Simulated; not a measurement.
Ionisation ladder of astatine, from At to At21+. Each ion is in the ground configuration listed by NIST, and IE = E(next ion) - E(this ion). Method: Dirac Kohn-Sham, PBE, spin-unpolarised, spherical densities, finite nucleus; open shells fill j = l - 1/2 first; Fermi nuclear charge, rms radius 5.5391 fm; computed with a radial shooting solver on a logarithmic mesh with Libxc functionals.

| species | configuration | E (hartree) | IE, Delta-SCF (eV) | IE, NIST (eV) | kind | error (eV) |
|---|---|---|---|---|---|---|
| At | [Hg] 6p5 | -22919.5676 | 9.460 | 9.318 | exp. | +0.142 |
| At+ | [Hg] 6p4 | -22919.2200 | 17.414 | 17.88 | semi-emp. | -0.466 |
| At2+ | [Hg] 6p3 | -22918.5800 | 26.073 | 26.58 | semi-emp. | -0.507 |
| At3+ | [Hg] 6p2 | -22917.6218 | 39.900 | 39.650 | semi-emp. | +0.250 |
| At4+ | [Hg] 6p1 | -22916.1555 | 50.541 | 50.390 | semi-emp. | +0.151 |
| At5+ | [Hg] | -22914.2982 | 75.048 | 72 | theory | +3.048 |
| At6+ | [Xe] 4f14 5d10 6s1 | -22911.5402 | 87.717 | 85 | theory | +2.617 |
| At7+ | [Xe] 4f14 5d10 | -22908.3167 | 131.14 | 130 | theory | +1.0 |
| At8+ | [Xe] 4f14 5d9 | -22903.4972 | 151.00 | 149 | theory | +2.0 |
| At9+ | [Xe] 4f14 5d8 | -22897.9481 | 171.45 | 169 | theory | +2.5 |
| At10+ | [Xe] 4f14 5d7 | -22891.6474 | 192.47 | 192 | theory | +0.4 |
| At11+ | [Xe] 4f14 5d6 | -22884.5744 | 214.01 | 212 | theory | +2.0 |
| At12+ | [Xe] 4f14 5d5 | -22876.7096 | 236.06 | 236 | theory | +0.1 |
| At13+ | [Xe] 4f14 5d4 | -22868.0345 | 264.21 | 263 | theory | +1.2 |
| At14+ | [Xe] 4f14 5d3 | -22858.3248 | 287.64 | 287 | theory | +0.6 |
| At15+ | [Xe] 4f14 5d2 | -22847.7541 | 311.52 | 311 | theory | +0.5 |
| At16+ | [Xe] 4f14 5d1 | -22836.3060 | 335.82 | 335 | theory | +0.8 |
| At17+ | [Xe] 4f14 | -22823.9651 | 439.51 | 452 | theory | -12.5 |
| At18+ | [Kr] 4d10 4f14 5s2 5p5 | -22807.8135 | 466.54 | 481 | theory | -14.5 |
| At19+ | [Kr] 4d10 4f14 5s2 5p4 | -22790.6685 | 493.86 | 510 | theory | -16.1 |
| At20+ | [Kr] 4d10 4f14 5s2 5p3 | -22772.5193 | 521.47 | 540 | theory | -18.5 |
| At21+ | [Kr] 4d10 4f14 5s2 5p2 | -22753.3557 | 590.50 | 600 | theory | -9.5 |

Reference values: NIST Atomic Spectra Database (exp. = measured, semi-emp. = semi-empirical, theory = theoretical value adopted there). Errors are taken from the NIST values before rounding. The ionisation energy per charge of the ion left behind rises most, in proportion, at At7+ ([Xe] 4f14 5d10), from 12.531 to 16.393 eV. Against the entries that are not theoretical the mean signed error is -0.4 % and the largest -2.6 %. Spin polarisation and multiplet splitting are left out, so open shells lie too high by an amount that depends on their filling.

Beside tabulated values, note that spin-unpolarised runs miss the spin-polarisation part of the exchange energy of open shells.

Time and hardware: 23 timed runs behind this needed 0.12 to 0.16 s of wall time each (median 0.14 s), on one thread (processor not recorded).
